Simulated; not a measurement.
Consider the formal exchange of groups at the Al–C bond: `C=C[CH2][Al]([F])[Cl]` + `C[SiH](N)Cl` → `C[SiH](Cl)[Al]([F])[Cl]` + `C=CCN`.

Calculated with an electronic-structure code (gas phase, PBE0-D4/def2-TZVP geometries, no zero-point term in ΔE). CCSD(T)/CBS adds triple-zeta CCSD(T) − MP2 to the extrapolated MP2 energy (def2 sets, frozen cores). Each species was taken in one conformer, which may not be the lowest.

| species | CCSD(T)/CBS(def2) energy (Eh) |
| --- | --- |
| `C=C[CH2][Al]([F])[Cl]` | -918.89256 |
| `C[SiH](N)Cl` | -845.32705 |
| `C[SiH](Cl)[Al]([F])[Cl]` | -1591.12245 |
| `C=CCN` | -173.03981 |

Problem. Work out ΔE.

Solution. ΔE = (-1591.12245) + (-173.03981) − (-918.89256) − (-845.32705) = 0.05735 Eh = +150.6 kJ/mol.

Largest T1 diagnostic among the species: 0.011.

At CCSD(T), def2-SVP lies −20.9 kJ/mol from the extrapolated value and def2-TZVPP −2.4 kJ/mol. Leaving LDA and LC-ωPBE aside and taking each functional with its dispersion term where it has one, the values, not all of them listed here, spread over 26.5 kJ/mol, from revPBE-D4 to r2SCAN0-D4. LDA lies +16.9 kJ/mol from PBE without D4. From BLYP to BHLYP (50 % exact exchange), in def2-TZVPP and without D4, ΔE moves by +15.1 kJ/mol.

Wall-clock times of runs on species here: CCSD(T)/def2-TZVPP single point (4 runs), 6 s to 5.2 min each. They ran on 2 to 4 threads of AMD EPYC 7R13 or Arm Neoverse V1 (where recorded), plus one NVIDIA H100 GPU for one of the runs. Some shared hosts and GPUs; development build.
